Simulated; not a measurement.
**What a proton shuttle does**

CH₄OSSi ([O][C]([SiH3])[SH]) → CH₄OSSi ([OH][C]([SiH3])[S]) (links in brackets), a 1,3-hydrogen shift, has a barrier of 1.284 eV above its start structure and a step energy of -0.013 eV. One HF is now added to the ring of the saddle, taking the hydrogen and handing on one of its own. Gas-phase electronic energies, without zero-point energy, by CCSD(T) at an estimated basis limit (MP2 extrapolated from triple and quadruple zeta, plus CCSD(T) − MP2 in triple zeta); the program, def2-TZVPP and QZVPP, frozen cores, on PBE0-D4/def2-TZVP structures. Extrapolation: Hartree–Fock as exp(−7.88 √X), correlation as X^−2.97. Each barrier counts from its own start structure, which holds all the molecules, is reached by relaxing down from the saddle and may not be the deepest complex; no counterpoise correction.

(1) What are the barrier and the step energy with the shuttle? (To be estimated.)

No T1 diagnostic of these runs exceeds 0.021.

For scale, one of the runs: CCSD(T)/def2-TZVPP, 247 basis functions, launched by `dft run in.yaml --threads 4 --pin off --events-out ev --progress --plain --max-ram 9574MiB`. Time: 3.1 min of wall clock on 4 CPU threads of an Arm Neoverse V1; the host was shared. Peak host memory: 5.1 GiB.

Answers

(1) Computed: Barrier 0.547 eV, 0.737 eV lower than without; step energy 0.004 eV, both from the start structure. Counted from all the molecules apart, the saddle lies at 0.132 eV with the shuttle and at 1.284 eV without; the shuttle binds to the reactant by 0.415 eV. At the saddle the angle at each passing proton is S–H···O 109° without the shuttle, against S–H···F 151° and F–H···O 162° with it. Bringing in the extra molecule costs entropy, which these electronic energies leave out.
